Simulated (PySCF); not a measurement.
H5GeSi, charge +1, singlet, at a GFN2-xTB geometry (a state made from the parent by changing its charge); B3LYP/def2-SV(P) in PySCF.

Here is a job for PySCF.
```python
from pyscf import gto, scf, dft

mol = gto.M(
    atom='''
Si   -1.701018    0.206065   -0.022164
Ge    0.813774   -0.098325    0.010553
H    -2.077918   -0.816519   -1.005259
H    -1.792476    1.607455   -0.450972
H    -2.020471   -0.083041    1.380915
H     1.691924   -1.327823    0.387925
H     1.972424    0.881402   -0.340001
''',
    basis='def2-sv(p)',
    charge=1,
    spin=0,
    verbose=4,
    symmetry=True,
)

mf = dft.RKS(mol)
mf.xc = 'b3lyp'
mf.kernel()
mf.analyze()
```

Problem. Predict the main parts of the log of this PySCF run.

Solution. 
```
PySCF version 2.14.0

[INPUT] verbose = 4
[INPUT] num. atoms = 7
[INPUT] num. electrons = 50
[INPUT] charge = 1
[INPUT] spin (= nelec alpha-beta = 2S) = 0
[INPUT] symmetry True subgroup None
[INPUT] Mole.unit = angstrom
[INPUT] Symbol           X                Y                Z      unit          X                Y                Z       unit  Magmom
[INPUT]  1 Si    -1.701018000000   0.206065000000  -0.022164000000 AA   -3.214458152955   0.389406413858  -0.041883889825 Bohr   0.0
[INPUT]  2 Ge     0.813774000000  -0.098325000000   0.010553000000 AA    1.537809987292  -0.185807321198   0.019942279793 Bohr   0.0
[INPUT]  3 H     -2.077918000000  -0.816519000000  -1.005259000000 AA   -3.926695929304  -1.542997285504  -1.899664194254 Bohr   0.0
[INPUT]  4 H     -1.792476000000   1.607455000000  -0.450972000000 AA   -3.387288724856   3.037649707563  -0.852213569847 Bohr   0.0
[INPUT]  5 H     -2.020471000000  -0.083041000000   1.380915000000 AA   -3.818136832626  -0.156924747110   2.609551151304 Bohr   0.0
[INPUT]  6 H      1.691924000000  -1.327823000000   0.387925000000 AA    3.197272983579  -2.509221811898   0.733072006872 Bohr   0.0
[INPUT]  7 H      1.972424000000   0.881402000000  -0.340001000000 AA    3.727341161519   1.665608385644  -0.642508772078 Bohr   0.0

nuclear repulsion = 152.170004750748
point group symmetry = C1
symmetry origin: [0. 0. 0.]
symmetry axis x: [1. 0. 0.]
symmetry axis y: [0. 1. 0.]
symmetry axis z: [0. 0. 1.]
num. orbitals of irrep A = 60
number of shells = 30
number of NR pGTOs = 130
number of NR cGTOs = 60
basis = def2-sv(p)
ecp = {}

******** <class 'pyscf.dft.rks.RKS'> ********
method = RKS
initial guess = minao
damping factor = 0
level_shift factor = 0
DIIS = <class 'pyscf.scf.diis.CDIIS'>
diis_start_cycle = 1
diis_space = 8
diis_damp = 0
SCF conv_tol = 1e-09
SCF conv_tol_grad = None
SCF max_cycles = 50
direct_scf = True
direct_scf_tol = 1e-13
XC library pyscf.dft.libxc version 7.1.2
    S. Lehtola, C. Steigemann, M. J. T. Oliveira, and M. A. L. Marques,  SoftwareX 7, 1–5 (2018)
XC functionals = b3lyp
    P. J. Stephens, F. J. Devlin, C. F. Chabalowski, and M. J. Frisch,  J. Phys. Chem. 98, 11623 (1994)
radial grids:
    Treutler-Ahlrichs [JCP 102, 346 (1995); DOI:10.1063/1.469408] (M4) radial grids

becke partition: Becke, JCP 88, 2547 (1988); DOI:10.1063/1.454033
pruning grids: <function nwchem_prune>
grids dens level: 3
symmetrized grids: True
atomic radii adjust function: <function treutler_atomic_radii_adjust>
small_rho_cutoff = 0
Set gradient conv threshold to 3.16228e-05
Initial guess from minao.
tot grids = 88864
init E= -2368.29938447543
  HOMO = -0.300687230233728  LUMO = -0.13972171558657  gap/eV = 4.38009
cycle= 1 E= -2368.83549905204  delta_E= -0.536  |g|= 0.455  |ddm|= 2.25
  HOMO = -0.570850157719473  LUMO = -0.402949282048088  gap/eV = 4.56882
cycle= 2 E= -2368.83797337595  delta_E= -0.00247  |g|= 0.519  |ddm|= 1.01
  HOMO = -0.5341075798087  LUMO = -0.35345953645373  gap/eV = 4.91568
cycle= 3 E= -2368.87661480396  delta_E= -0.0386  |g|= 0.0239  |ddm|= 0.426
  HOMO = -0.526162470821404  LUMO = -0.344792968983348  gap/eV = 4.93532
cycle= 4 E= -2368.87681969536  delta_E= -0.000205  |g|= 0.00572  |ddm|= 0.0539
  HOMO = -0.52691010121476  LUMO = -0.344948472034602  gap/eV = 4.95143
cycle= 5 E= -2368.87683221457  delta_E= -1.25e-05  |g|= 0.00184  |ddm|= 0.00991
  HOMO = -0.526936391117204  LUMO = -0.345186504878713  gap/eV = 4.94567
cycle= 6 E= -2368.87683360987  delta_E= -1.4e-06  |g|= 0.000219  |ddm|= 0.00332
  HOMO = -0.526943028479132  LUMO = -0.345160045270997  gap/eV = 4.94657
cycle= 7 E= -2368.87683363382  delta_E= -2.39e-08  |g|= 5.02e-05  |ddm|= 0.000525
  HOMO = -0.526952502788851  LUMO = -0.345172827536325  gap/eV = 4.94648
cycle= 8 E= -2368.87683363507  delta_E= -1.25e-09  |g|= 4.87e-06  |ddm|= 9.99e-05
  HOMO = -0.5269523832966  LUMO = -0.345172818441656  gap/eV = 4.94647
cycle= 9 E= -2368.87683363509  delta_E= -1.68e-11  |g|= 6.94e-07  |ddm|= 1.13e-05
  HOMO = -0.526952240506418  LUMO = -0.345172681557705  gap/eV = 4.94647
Extra cycle  E= -2368.87683363509  delta_E= -5.46e-12  |g|= 3.63e-07  |ddm|= 1.86e-06
converged SCF energy = -2368.87683363509
**** SCF Summaries ****
Total Energy =                       -2368.876833635090861
Nuclear Repulsion Energy =             152.170004750748035
One-electron Energy =                -3589.091884694195869
Two-electron Energy =                 1068.045046308357087
Two-electron Coulomb Energy =         1169.598533503901081
DFT Exchange-Correlation Energy =     -101.553487195544108
HOMO-LUMO gap [eV] =                     4.946473749098780
**** MO energy ****
MO #1   energy= -398.964525991657  occ= 2
MO #2   energy= -66.3337611475902  occ= 2
MO #3   energy= -50.0326274929357  occ= 2
MO #4   energy= -44.569542358092   occ= 2
MO #5   energy= -44.5648808612376  occ= 2
MO #6   energy= -44.5644099066381  occ= 2
MO #7   energy= -6.48106422893408  occ= 2
MO #8   energy= -5.50887428285676  occ= 2
MO #9   energy= -4.66422233501983  occ= 2
MO #10  energy= -4.64964391161898  occ= 2
MO #11  energy= -4.64815828936471  occ= 2
MO #12  energy= -3.87333690765306  occ= 2
MO #13  energy= -3.86829611834679  occ= 2
MO #14  energy= -3.86807777721098  occ= 2
MO #15  energy= -1.48342984163168  occ= 2
MO #16  energy= -1.47901170328048  occ= 2
MO #17  energy= -1.47799981913275  occ= 2
MO #18  energy= -1.46895312541725  occ= 2
MO #19  energy= -1.4665467402959   occ= 2
MO #20  energy= -0.78842176624803  occ= 2
MO #21  energy= -0.729182552281031 occ= 2
MO #22  energy= -0.573497445605857 occ= 2
MO #23  energy= -0.571119084422684 occ= 2
MO #24  energy= -0.548352506014438 occ= 2
MO #25  energy= -0.526952240506418 occ= 2
MO #26  energy= -0.345172681557705 occ= 0
MO #27  energy= -0.240371082848437 occ= 0
MO #28  energy= -0.192945019672245 occ= 0
MO #29  energy= -0.151081969443626 occ= 0
MO #30  energy= -0.131888063973129 occ= 0
MO #31  energy= -0.108835225382101 occ= 0
MO #32  energy= -0.0951100548885608 occ= 0
MO #33  energy= -0.0303330840579803 occ= 0
 ** Mulliken pop on meta-lowdin orthogonal AOs  **
 ** Mulliken pop  **
 ** Mulliken atomic charges  **
charge of    0Si =      0.44349
charge of    1Ge =      0.57623
charge of    2H =     -0.02070
charge of    3H =     -0.02505
charge of    4H =     -0.02087
charge of    5H =      0.02309
charge of    6H =      0.02381

WARN: System has nonzero charge 1; the dipole moment is origin-dependent.
Location of origin: [0. 0. 0.]

Dipole moment(X, Y, Z, Debye): -0.75785,  0.06843, -0.00335
```
